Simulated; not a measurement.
Consider the ligand exchange at the Sn–C bond: `B[CH2][SnH]([Cl])[Cl]` + CH₃OH → `C[O][SnH]([Cl])[Cl]` + `BC`.

Program: an electronic-structure code. Geometries: PBE0-D4/def2-TZVP. ΔE: electronic, gas phase. CCSD(T)/CBS is the MP2 limit (def2-TZVPP, def2-QZVPP) plus CCSD(T) − MP2 in def2-TZVPP, frozen cores. This one scheme is used for every species. Functionals use def2-TZVPP. B3LYP here is the variant with VWN-RPA as its local correlation; programs differ in this. HSE06 is defined as in plane-wave codes. def2 core potentials past Kr. For Sn outer-core shells are correlated without core-valence functions, which leaves a few kJ/mol of doubt a bond. One conformer a species, not always the lowest.

```json
{"level": "BLYP-D4", "ΔE (kcal/mol)": "-4.3", "difference from CCSD(T)/CBS": "-2.5"}
{"level": "r2SCAN-D4", "ΔE (kcal/mol)": "-3.4", "difference from CCSD(T)/CBS": "-1.6"}
{"level": "PBE0-D4", "ΔE (kcal/mol)": "-1.1", "difference from CCSD(T)/CBS": "0.7"}
{"level": "B3LYP-D4", "ΔE (kcal/mol)": "-3.4", "difference from CCSD(T)/CBS": "-1.6"}
{"level": "r2SCANh-D4", "ΔE (kcal/mol)": "-2.8", "difference from CCSD(T)/CBS": "-1.0"}
{"level": "CAM-B3LYP-D4", "ΔE (kcal/mol)": "-4.2", "difference from CCSD(T)/CBS": "-2.4"}
{"level": "ωB97X-V", "ΔE (kcal/mol)": "-3.6", "difference from CCSD(T)/CBS": "-1.8"}
{"level": "PBE", "ΔE (kcal/mol)": "-2.4", "difference from CCSD(T)/CBS": "-0.6"}
{"level": "revPBE", "ΔE (kcal/mol)": "-2.8", "difference from CCSD(T)/CBS": "-1.0"}
{"level": "r2SCAN", "ΔE (kcal/mol)": "-3.5", "difference from CCSD(T)/CBS": "-1.7"}
{"level": "r2SCAN0", "ΔE (kcal/mol)": "-2.1", "difference from CCSD(T)/CBS": "-0.3"}
{"level": "HSE06", "ΔE (kcal/mol)": "-1.3", "difference from CCSD(T)/CBS": "0.5"}
{"level": "CAM-B3LYP", "ΔE (kcal/mol)": "-4.6", "difference from CCSD(T)/CBS": "-2.8"}
{"level": "MP2/def2-QZVPP", "ΔE (kcal/mol)": "-1.1", "difference from CCSD(T)/CBS": "0.7"}
{"level": "SCS-MP2/def2-QZVPP", "ΔE (kcal/mol)": "-2.4", "difference from CCSD(T)/CBS": "-0.6"}
{"level": "CCSD/CBS(def2)", "ΔE (kcal/mol)": "-2.0", "difference from CCSD(T)/CBS": "-0.2"}
{"level": "CCSD(T)/CBS", "ΔE (kcal/mol)": "-1.8", "difference from CCSD(T)/CBS": "0"}
```

Largest T1 diagnostic among the species: 0.013.

From r2SCAN to r2SCAN0 (25 % exact exchange), in def2-TZVPP and without D4, ΔE moves by +1.3 kcal/mol. At CCSD(T), def2-SVP lies −1.4 kcal/mol from the extrapolated value and def2-TZVPP +0.3 kcal/mol.

CCSD(T)/CBS has its own doubt, a few kJ/mol and more with outer-core shells, so smaller differences from it don't rank the levels.

Wall times of runs on species here (6 to 10 atoms): BLYP-D4/def2-TZVPP single point (4 runs), 1.2 to 2.8 s each on 2 to 4 threads; CAM-B3LYP-D4/def2-TZVPP single point (4 runs), 1.4 to 5.5 s each on 2 to 4 threads; r2SCANh-D4/def2-TZVPP single point (4 runs), 2.1 to 8 s each on 2 to 4 threads; wB97X-V/def2-TZVPP single point (4 runs), 3.7 to 12 s each on 2 to 4 threads; CCSD(T)/def2-QZVPP single point (2 runs), 6.5 to 87 s each on 2 threads, plus one NVIDIA H100 GPU for one of the runs; CCSD(T)/def2-TZVPP single point (4 runs), 6.5 s to 6.1 min each on 2 to 4 threads. The processor was Arm Neoverse V1 (where recorded). Some hosts and some GPUs were shared, and the program was a development build.
